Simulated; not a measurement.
The numbers below are computed, except where a source is named.
Correlation energies from several functionals, in hartree. Species: Li+ [He]; Ne9+ 1s1. Level of theory: non-relativistic Kohn-Sham, PBE, spin-polarised, spherical densities, point nucleus (a radial shooting solver on a logarithmic mesh with Libxc functionals). Every spin shell is full or empty, so the densities are truly spherical. Functionals are evaluated on that one density, not self-consistently.

PW92: Li+ -0.13413; Ne9+ -0.049834
VWN5: Li+ -0.13477; Ne9+ -0.049756
PZ: Li+ -0.13351; Ne9+ -0.050258
Wigner: Li+ -0.10135; Ne9+ 0
PBE: Li+ -0.044146; Ne9+ -0.0061480
PBEsol: Li+ -0.055988; Ne9+ -0.0087218
LYP: Li+ -0.047682; Ne9+ 0
P86: Li+ -0.044681; Ne9+ -0.0048718
PW91: Li+ -0.049990; Ne9+ -0.0092162
AM05: Li+ -0.11681; Ne9+ -0.043471
revTPSS: Li+ -0.047978; Ne9+ 0
SCAN: Li+ -0.040212; Ne9+ 0
r2SCAN: Li+ -0.040212; Ne9+ 0
Tao-Mo: Li+ -0.030653; Ne9+ 0

Time and hardware: of two timed runs behind this, the shorter needed 0.1 s of wall time and the longer 0.14 s, on one thread (processor not recorded).
